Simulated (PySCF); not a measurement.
Ligand exchange on a metal centre used in film growth or etching (Zr CH3-H). Isolated molecules, 0 K electronic values unless said otherwise. One relaxed conformer stands for each flexible species; it need not be the lowest.

Calculation: TPSSh-D3(BJ)/def2-TZVP // PBE-D3(BJ)/def2-SVP (PySCF). 

```csv
species,HOMO (eV),mean distance from the central atom to its bonded neighbours (Å)
0 of 4 CH3 replaced by H ([Zr(CH3)4]),-6.71,2.221
1 of 4 CH3 replaced by H ([Zr(CH3)3(H)]),(withheld),2.123
2 of 4 CH3 replaced by H ([Zr(CH3)2(H)2]),-7.16,(withheld)
4 of 4 CH3 replaced by H ([Zr(H)4]),-7.96,1.854
```

### Question
Fill in the missing entries.

### Answer

- 1 of 4 CH3 replaced by H ([Zr(CH3)3(H)]), HOMO (eV): -6.91
- 2 of 4 CH3 replaced by H ([Zr(CH3)2(H)2]), mean distance from the central atom to its bonded neighbours (Å): 2.031
